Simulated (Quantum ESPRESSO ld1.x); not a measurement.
Species: the plutonium ion Pu57+. Configuration: [Kr] 4d1.

All-electron calculation, scalar-relativistic Kohn-Sham, LDA (Slater exchange, Perdew-Wang correlation), spin-polarised, spherical densities, point nucleus; open shells are filled with parallel spins first. Program: ld1.x of Quantum ESPRESSO 7.5.

Energy parts (hartree):
| part | energy |
|---|---|
| total | -26994.907 |
| kinetic | 32555.186 |
| electron-nucleus | -64052.661 |
| Hartree | 4846.896 |
| exchange-correlation | -344.328 |

Orbitals (lengths in bohr, moments of r in powers of bohr; <r^-3> diverges for s and p1/2):
orbital,occ.,eigenvalue (hartree),<r>,<r^2>,<r^-3>
1s up,1,-4613.78,0.01321,0.0002458,-
1s down,1,-4613.78,0.01321,0.0002458,-
2s up,1,-965.675,0.05540,0.003657,-
2s down,1,-965.616,0.05540,0.003656,-
2p up,3,-816.549,0.05195,0.003309,52180
2p down,3,-816.496,0.05194,0.003309,52180
3s up,1,-329.065,0.1414,0.02288,-
3s down,1,-329.023,0.1414,0.02287,-
3p up,3,-287.534,0.1454,0.02450,13220
3p down,3,-287.488,0.1454,0.02450,13220
3d up,5,-254.080,0.1318,0.02018,1446
3d down,5,-254.024,0.1317,0.02018,1446
4s up,1,-155.673,0.2827,0.08998,-
4s down,1,-155.519,0.2827,0.08998,-
4p up,3,-140.345,0.2966,0.09966,4554
4p down,3,-140.194,0.2967,0.09969,4552
4d up,1,-127.051,0.2935,0.09855,493.6
4d down,0,-126.899,0.2935,0.09858,493.6

The highest occupied level is 4d up at -3457.2 eV. The density falls to 0.001 e/bohr^3 at r = 0.79 bohr.

The run behind this took 0.79 s of wall time on one thread of Intel Xeon at 2.6 GHz. The host was shared, so the time is rough.
